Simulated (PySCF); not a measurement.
Q: Write Cartesian coordinates for `C[N+]#[C-]->[Pd]([Cl])([Cl])<-[C-]#[N+]C` (cis-PdCl2(CNMe)2) as optimised with PBE0-D3(BJ)/def2-SVP. (Singlet state.)

A: 
```xyz
15
C4H6Cl2N2Pd angstrom
Pd     1.157    1.202    0.093
Cl     3.470    1.159    0.142
Cl     0.991    3.508    0.212
C     -0.763    1.324    0.050
N     -1.915    1.480    0.023
C     -3.274    1.841    0.003
H     -3.357    2.937   -0.017
H     -3.778    1.455    0.900
H     -3.761    1.424   -0.890
C      1.371   -0.707    0.006
N      1.576   -1.851   -0.044
C      1.981   -3.196   -0.098
H      3.078   -3.243   -0.155
H      1.550   -3.683   -0.984
H      1.642   -3.726    0.803
```

Orientation and origin are arbitrary. Atoms count from 1 in this order. The C–N distances run from 1.163 Å (C10–N11) to 1.406 Å (N5–C6), a spread of 0.243 Å. The 9 heavy atoms lie in one plane (0.005 Å rms). Pd1 (palladium bonded to 2 C and 2 Cl) is square planar (angles from 82.3° to 177.7°).

Bonds between heavy atoms (Å): Pd1–Cl2 2.314, Pd1–Cl3 2.314, Pd1–C4 1.924, Pd1–C10 1.923, C4–N5 1.163, N5–C6 1.406, C10–N11 1.163, N11–C12 1.406.

Computed, not measured: PBE0-D3(BJ)/def2-SVP geometry optimisation, gas phase, def2 core potentials past Kr (PySCF 2.14.0).

Point group: near C2v, missed by 0.19 Å at most; the miss may be what the optimiser left on a soft mode (Cs holds within 0.08 Å). PBE0-D3(BJ)/def2-SVP frequencies: not computed here.

On Intel Xeon Platinum 8488C, one thread, no GPU, shared host with 96 logical CPUs at a one-minute load of 21, this took 2.9 min of wall time and 0.81 GiB of memory at its peak. That covers the optimisation of the geometry.
